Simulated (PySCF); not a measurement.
Electron correlation in Pd⁺ (palladium, charge +1)

[Kr] 4d8 5s1, high-spin 4F determinant (an excited configuration). Calculation: PySCF 2.14, in aug-cc-pwCVDZ-PP with ECP28MDF; a scalar-relativistic core potential. Frozen: 4s2 4p6; 9 electrons correlated.

| level | correlation energy (mhartree) |
| --- | --- |
| CCSD | -236.46 |
| (T) | -5.30 |
| CCSD(T) | -241.76 |

Diagnostics: T1 = 0.0091, D1 = 0.0359, largest double amplitude 0.014.

Cost of the coupled-cluster step: roughly 17 core-seconds, for 9 correlated electrons.
